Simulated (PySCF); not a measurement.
Predicted microwave data (PBE0/pcSseg-1 in PySCF (dipole) on a GFN2-xTB geometry, gas phase) for one isomer of C10H9F:

| Quantity | Value |
| --- | --- |
| Rotational constants | A = 2071, B = 894.5, C = 629.5 MHz |
| Dipole components | \|μa\| = 0.78 D, \|μb\| = 1.60 D, \|μc\| = 0.06 D |
| Inertial defect | -6.24 u·Å² |
| κ | -0.63 |

Question: Which structure is it? (One computed conformer of each.)
A. `C1(F)c2cc(ccc2CC=1)C`
B. `[CH2:1]=[CH:2][C:3](=[CH2:4])[C:5]([F:6])=[C:7]1[CH:8]=[CH:9][CH:10]=[CH:11]1` with C1–C2–C3–C4 -160°, C2–C3–C5–F6 -136°
C. `[F:1][C:2]1=[CH:3][c:4]2[cH:5][cH:6][cH:7][cH:8][c:9]2[CH2:10][CH2:11]1` with C2–C3–C4–C5 164°, C8–C9–C10–C11 -147°, C9–C10–C11–C2 -47°, F1–C2–C11–C10 -151°
D. `[F:1][C@H:2]1[CH:3]=[CH:4][c:5]2[cH:6][cH:7][cH:8][cH:9][c:10]2[CH2:11]1` with F1–C2–C3–C4 92°, C3–C4–C5–C6 -166°, C9–C10–C11–C2 152°, F1–C2–C11–C10 -79°

Answer: A. It is Cc1ccc2c(c1)C(F)=CC2, an asymmetric top. The candidates at the same level (rigid rotor, commonest isotopes):

| SMILES | A (MHz) | B (MHz) | C (MHz) | μa (D) | μb (D) | μc (D) | Δ (u·Å²) | point group | rotor |
| --- | --- | --- | --- | --- | --- | --- | --- | --- | --- |
| FC1=Cc2ccccc2CC1 | 2662 | 796.9 | 625.5 | 0.89 | 1.12 | 0.11 | -16.11 | C1 | asymmetric top |
| F[C@H]1C=Cc2ccccc2C1 | 2337 | 890.1 | 722.2 | 0.62 | 0.28 | 1.73 | -84.22 | C1 | asymmetric top |
| C=CC(=C)C(F)=C1C=CC=C1 | 1851 | 879.2 | 679.8 | 1.30 | 1.14 | 0.41 | -104.40 | C1 | asymmetric top |
| Cc1ccc2c(c1)C(F)=CC2 | 2071 | 894.5 | 629.5 | 0.78 | 1.60 | 0.06 | -6.24 | – | asymmetric top |

`C=CC(=C)C(F)=C1C=CC=C1` has A 11 % too low; `FC1=Cc2ccccc2CC1` has A 29 % too high; `F[C@H]1C=Cc2ccccc2C1` has C 15 % too high. No structure here is proved a minimum.

Timing: 4 timed runs behind this (PBE0/pcSseg-1 NMR shielding; inputs of 20 atoms) took 35 to 95 s of wall time each, on one thread of Arm Neoverse N1 or Arm Neoverse V2 (where recorded). Some hosts were shared with other jobs, which can slow a run.
